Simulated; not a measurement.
Results at the PBE0-D4/def2-TZVP geometry: size of the dipole moment (B3LYP/def2-TZVPP) 2.03 D; HOMO–LUMO gap (PBE/def2-TZVPP) 4.09 eV; size of the dipole moment (ωB97M-V/def2-TZVPP) 2.08 D.

Task: Which molecule gave them?
A. `[SiH3][C@H]1[O][Ge@@H]1[Cl]`
B. `C=C(Cl)C(C)=O`
C. `ClC[SiH2][GeH3]`
D. `[SiH3]C1=C[SiH2]O1`

Result: A. The others give `[SiH3]C1=C[SiH2]O1`: 1.22, 4.25, 1.22; `C=C(Cl)C(C)=O`: 3.84, 3.13, 3.85; `ClC[SiH2][GeH3]`: 1.55, 5.80, 1.55.

B3LYP here is the variant with VWN-RPA as its local correlation; programs differ in this.

Wall-clock time of a run on species here: PBE0-D4/def2-TZVP vibrational analysis, 2.8 min. It ran on 4 threads of Arm Neoverse V1. Shared host; development build.
